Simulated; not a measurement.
Species: the curium ion Cm18+. Configuration: [Xe] 4f14 5d10.

All-electron calculation, Dirac Kohn-Sham, PBEsol, spin-unpolarised, spherical densities, finite nucleus; Fermi nuclear charge, rms radius 5.8153 fm. Program: a radial shooting solver on a logarithmic mesh with Libxc functionals.

Energy parts (hartree):
part                       energy
total                 -31236.1948
kinetic                39144.8698
electron-nucleus      -80397.0191
Hartree                10512.8893
exchange-correlation    -496.9347

Orbitals (lengths in bohr, moments of r in powers of bohr; <r^-3> diverges for s and p1/2; r(90%) holds 90 % of the orbital's charge):
orbital  occ.  eigenvalue (hartree)  r(90%)  <r^-3>
1s1/2       2             -4728.967  0.0238       -
2s1/2       2             -908.6012  0.0840       -
2p1/2       2             -879.0829  0.0724       -
2p3/2       4             -705.0137  0.0868   41280
3s1/2       2             -242.4074   0.204       -
3p1/2       2             -228.6859   0.196       -
3p3/2       4             -188.1219   0.223   10440
3d3/2       4             -166.2679   0.199    1865
3d5/2       6             -158.2390   0.206    1399
4s1/2       2             -72.93196   0.427       -
4p1/2       2             -66.61678   0.429       -
4p3/2       4             -55.76887   0.481    2832
4d3/2       4             -45.69616   0.485   480.4
4d5/2       6             -43.72515   0.500   350.1
4f5/2       6             -30.47905   0.498   89.16
4f7/2       8             -29.94366   0.505   82.99
5s1/2       2             -26.22933   0.850       -
5p1/2       2             -23.64337   0.881       -
5p3/2       4             -20.78369   0.976   754.9
5d3/2       4             -16.87027    1.06   115.0
5d5/2       6             -16.40307    1.09   83.85

The highest occupied level is 5d5/2 at -446.35 eV. The density falls to 0.001 e/bohr^3 at r = 1.82 bohr. The electron density at the nucleus is 8.655e+06 e/bohr^3. Summed over all electrons, <r^2> = 14.56 bohr^2, which gives a Langevin (diamagnetic) susceptibility term of -11.5 x 10^-6 cm^3/mol. For comparison, the ionisation energy in NIST's Atomic Spectra Database is 460 eV (theoretical). In exact Kohn-Sham theory the highest level is minus the ionisation energy, but local and semilocal functionals leave it too shallow, through self-interaction and a potential that decays too fast; potentials with the right tail come closer.

Time and hardware: the calculation behind this took 0.21 s on one thread of Arm Neoverse N1. The host was shared with other jobs.
